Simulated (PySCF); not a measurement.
Cards and structures have been mixed up. Pair them.

Structures:
1. `FCCF` (C2H4F2)
2. `C#C[Si@H](N)N=C` (C3H6N2Si)
3. `NCCN` (C2H8N2)
4. `C=C1C=C1OCC` (C6H8O)

Card P (geometry GFN2-xTB):
- Rotational constants A, B, C: 19.378, 4.602, 4.247 GHz
- Static isotropic polarisability (CAM-B3LYP/def2-SVPD): 28.8 au
- Point group: C2
- Lowest singlet excitation (TDDFT CAM-B3LYP/def2-SVPD): 9.27 eV (134 nm, f = 0.020)
- Core binding energies (ΔSCF SCAN, pcX-2 on the ionised atom, pcseg-1 elsewhere, spin-free X2C): C1s 293.6 (×2), F1s 692.8 (×2) eV
- Lowest triplet excitation (Tamm–Dancoff) (TDA CAM-B3LYP/def2-SVPD): 8.96 eV
- Dipole moment (CAM-B3LYP/def2-SVPD): 2.48 D

Card Q (geometry GFN2-xTB):
- Rotational constants A, B, C: 3.420, 2.485, 1.580 GHz
- Static isotropic polarisability (CAM-B3LYP/def2-SVPD): 73.5 au
- Lowest triplet excitation (Tamm–Dancoff) (TDA CAM-B3LYP/def2-SVPD): 3.42 eV
- Lowest singlet excitation (TDDFT CAM-B3LYP/def2-SVPD): 4.02 eV (308 nm, f = 0.000)
- 13C chemical shifts (computed TMS as zero) by class (GIAO PBE0/pcSseg-1): 175.7 (1 C), 100.4 (1 C), 89.4 (1 C) ppm

Card R (geometry GFN2-xTB):
- Rotational constants A, B, C: 6.247, 1.514, 1.249 GHz
- Static isotropic polarisability (PBE0/def2-SVPD): 76.4 au
- HOMO energy (PBE0/def2-SVPD): -5.67 eV
- Lowest triplet excitation (Tamm–Dancoff) (TDA PBE0/def2-SVPD): 3.60 eV
- Point group: C1
- Strongest line among the 6 lowest singlet transitions (TDDFT PBE0/def2-SVPD): S6 at 6.58 eV (188 nm, f = 0.106)

Card S (geometry GFN2-xTB):
* Rotational constants A, B, C: 26.095, 3.791, 3.586 GHz
* Static isotropic polarisability (CAM-B3LYP/def2-SVPD): 45.1 au
* Point group: C2h
* Strongest line among the 8 lowest singlet transitions (TDDFT CAM-B3LYP/def2-SVPD): S2 at 6.34 eV (196 nm, f = 0.056)
* HOMO energy (CAM-B3LYP/def2-SVPD): -7.90 eV
* Isotropic shieldings of nuclei other than C and H, by class (GIAO PBE0/pcSseg-1): 232 (2 N) ppm

Species are written as SMILES; each is one conformer at its optimised geometry, gas phase, non-relativistic unless stated; the electronic structure was computed with PySCF and density fitting. NMR classes are plain means over equivalent atoms (diastereotopic ones count apart unless rotation or inversion swaps them), as if these changed places fast.

Question: Which card belongs to which structure?

Answer: P = 1, Q = 2, R = 4, S = 3. What ties each card to its structure:
- 1 (card P), C2H4F2, monoisotopic mass 66.0 u, 4 heavy atoms: core lines of C and F; point group C2; an asymmetric top with C = 4.247 GHz, the highest such constant on the cards; polarisability 28.8 au for 34 electrons; dipole 2.48 D.
- 2 (card Q), C3H6N2Si, monoisotopic mass 98.0 u, 6 heavy atoms: 3 C in 3 classes; the least shielded carbon (175.7 ppm) is a C=N carbon; an asymmetric top with C = 1.580 GHz; polarisability 73.5 au for 52 electrons.
- 3 (card S), C2H8N2, monoisotopic mass 60.1 u, 4 heavy atoms: point group C2h; an asymmetric top with C = 3.586 GHz; polarisability 45.1 au for 34 electrons.
- 4 (card R), C6H8O, monoisotopic mass 96.1 u, 7 heavy atoms: an asymmetric top with C = 1.249 GHz, the lowest such constant on the cards; polarisability 76.4 au for 52 electrons.

Timing: 7 timed runs behind this (inputs of 8 to 15 atoms) took 5.7 to 39 s of wall time each (median 12 s), on one thread of various Arm Neoverse processors (where recorded). Of these: TDDFT CAM-B3LYP/def2-SVPD (3 runs, 8 to 12 atoms), 12 to 39 s each; PBE0/pcSseg-1 NMR shielding (2 runs, 12 atoms), 6.3 to 32 s each; TDDFT PBE0/def2-SVPD (15 atoms), 30 s. Each time covers all that its run computed. Some hosts were shared with other jobs, which can slow a run.
